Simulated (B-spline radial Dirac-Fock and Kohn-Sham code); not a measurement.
## Dipole and non-dipole photoemission parameters of Cf 3d3/2

System: atomic californium in the configuration [Rn] 5f10 7s2; threshold 4484.0 eV (tabulated edge). Level of theory: Dirac-Hartree-Slater photoionisation with a Latter tail; cross sections with all multipoles, angular parameters from the dipole term and its interference with E2; a B-spline atomic structure program.

Input of the calculation (task.json; shells as n, l, electrons):

```json
{"items": [{
  "Z": 98,
  "q": 0,
  "cfg": [[1, 0, 2], [2, 0, 2], [2, 1, 6], [3, 0, 2], [3, 1, 6], [3, 2, 10], [4, 0, 2], [4, 1, 6], [4, 2, 10], [4, 3, 14], [5, 0, 2], [5, 1, 6], [5, 2, 10], [5, 3, 10], [6, 0, 2], [6, 1, 6], [7, 0, 2]],
  "A": 251,
  "rrms": 5.8435,
  "do": "xps",
  "hv": [73.8, 113.0, 157.0, 173.0, 200, 227.0, 264.0, 274.0, 300, 327.0, 337.0, 433.0, 483.0, 492.0, 927.0, 948.0, 1253.6, 1280.0, 1680.0, 2650.0, 2984.4, 3440.0, 3800.0, 4000, 5840.0, 6000, 8047.8, 8730.0, 12200.0, 15000],
  "edges": {"K": 134939.0, "L1": 26010.0, "L2": 25108.0, "L3": 19907.0, "M1": 6761.0, "M2": 6345.0, "M3": 5116.0, "M4": 4484.0, "M5": 4247.0, "N1": 1813.0, "N2": 1620.0, "N3": 1292.0, "N4": 991.0, "N5": 930.0, "N6": 538.0, "N7": 520.0, "O1": 416.0, "O2": 341.0, "O3": 245.0, "O4": 137.0, "O5": 122.0}
}]}
```

Launch: `python xray2_run.py task.json out`

For linearly polarised light dσ/dΩ = σ/(4π) [1 + β P₂(cos θ) + (δ + γ cos²θ) sin θ cos φ], with θ from the polarisation vector and φ the angle between the beam and the projection of the electron momentum on the plane normal to the polarisation.

```
hν (eV)  σ (kb)      β       γ      δ
   5840    72.7  0.881  -0.344  0.014
   6000    67.4  0.925  -0.324  0.025
 8047.8       ?      ?       ?      ?
   8730    22.8  1.256   0.270  0.118
  12200    8.12  1.343   0.992  0.165
  15000    4.19  1.345   1.462  0.192
```

Problem. Give the values at Cu Kα (8047.8 eV).

Solution. σ = 29.0 kb, β = 1.213, γ = 0.112, δ = 0.104.
